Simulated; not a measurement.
Reaction (ligand exchange at the Al–N bond): `[NH2][Al]([OH])[CH2][SiH3]` + H–F → `[OH][Al]([F])[CH2][SiH3]` + NH₃

Calculated with an electronic-structure code (gas phase, PBE0-D4/def2-TZVP geometries, no zero-point term in ΔE). CCSD(T)/CBS adds triple-zeta CCSD(T) − MP2 to the extrapolated MP2 energy (def2 sets, frozen cores). This one scheme is used for every species. DFT in def2-TZVPP. B3LYP here is the variant with VWN-RPA as its local correlation; programs differ in this. Each species was taken in one conformer, which may not be the lowest.

`[NH2][Al]([OH])[CH2][SiH3]`:

Cartesian coordinates in Å:
```
N -1.340 -0.912 -1.370
Al -0.029 0.250 -1.139
O 0.234 1.522 -2.233
C 1.149 0.106 0.397
Si 0.263 -0.035 2.027
H -1.997 -0.932 -2.132
H -1.544 -1.654 -0.720
H -0.302 1.698 -3.003
H 1.813 0.977 0.413
H 1.783 -0.781 0.276
H -0.637 1.133 2.241
H -0.583 -1.262 2.050
H 1.190 -0.109 3.192
```

H–F:

Z-matrix (Å, degrees):
```
F
H 1 0.920
```

`[OH][Al]([F])[CH2][SiH3]`:

Cartesian coordinates in Å:
```
O -1.665 0.805 -1.874
Al -0.255 1.066 -0.987
F 0.985 1.914 -1.672
C -0.096 0.379 0.806
Si 0.690 -1.311 0.943
H -1.801 1.107 -2.770
H -1.099 0.328 1.244
H 0.498 1.080 1.401
H -0.095 -2.310 0.167
H 2.070 -1.283 0.387
H 0.767 -1.776 2.355
```

NH₃:

Z-matrix (Å, degrees):
```
N
H 1 1.013
H 1 1.013 2 107.1
H 1 1.013 2 107.1 3 -114.5
```

| level | ΔE (kJ/mol) | difference from CCSD(T)/CBS |
| --- | --- | --- |
| PBE-D4 | -98.1 | 0.6 |
| r2SCAN-D4 | -103.3 | -4.6 |
| B3LYP-D4 | -102.4 | -3.7 |
| ωB97M-V | -101.4 | -2.7 |
| B2PLYP | -106.2 | -7.5 |
| r2SCAN | -104.5 | -5.8 |
| PBE0 | -100.7 | -2.0 |
| B3LYP | -108.7 | -10.0 |
| HF/def2-TZVPP | -111.6 | -12.9 |
| MP2/def2-TZVPP | -99.0 | -0.3 |
| SCS-MP2/def2-TZVPP | -102.3 | -3.6 |
| CCSD/def2-TZVPP | -101.5 | -2.8 |
| CCSD(T)/def2-TZVPP | -99.9 | -1.2 |
| HF/def2-QZVPP | -112.8 | -14.1 |
| SCS-MP2/def2-QZVPP | -102.1 | -3.4 |
| MP2/CBS(def2) | -97.9 | 0.8 |
| CCSD(T)/CBS | -98.7 | 0 |

Largest T1 diagnostic among the species: 0.012.

In def2-TZVPP, CCSD(T) changes the Hartree–Fock value by +11.7 kJ/mol (the triples alone add +1.6 kJ/mol) and MP2 changes it by +12.5 kJ/mol. The D4 term adds +6.4 kJ/mol with B3LYP and +3.6 kJ/mol with PBE0; it sums over pairs of atoms, weighted by their polarisabilities, and B3LYP, whose exchange is more repulsive, gets the larger term.

CCSD(T)/CBS has its own doubt, a few kJ/mol and more with outer-core shells, so smaller differences from it don't rank the levels.

Wall times of runs on species here (2 to 13 atoms): B97M-V/def2-TZVPP single point (3 runs), 0.45 to 11 s each; PBE-D4/def2-TZVPP single point (4 runs), 0.2 to 3.2 s each; r2SCAN-D4/def2-TZVPP single point (4 runs), 0.5 to 6 s each; wB97M-V/def2-TZVPP single point (4 runs), 0.55 to 16 s each; PBE0-D4/def2-TZVP relaxation (4 runs), 0.76 to 36 s each; CCSD(T)/def2-TZVPP single point (4 runs), 0.25 s to 4.3 min each. They ran on 2 to 4 threads of various AMD EPYC and Arm Neoverse processors (where recorded). Some hosts were shared, and the program was a development build.
